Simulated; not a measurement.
H2Ge, SMILES `[GeH2]` (charge 0, multiplicity 1).

Z-matrix (Å, degrees):
```
Ge
H 1 1.5945
H 1 1.5945 2 90.64
```
Charge 0, spin multiplicity 1.

Q: Give the natural occupations of the active orbitals, the CASSCF energy and the corrected energy for the program with frozen-core fic-MRCISD+Q@CASSCF(2e,2o)/cc-pVTZ // PBE0-D3(BJ)/def2-TZVP.

A: 
| Quantity | Result |
|---|---|
| natural occupations | 1.93, 0.07 |
| CASSCF energy | -2076.5337 Ha |
| corrected energy | -2076.7216 Ha |
| weight of the reference | 0.930 |
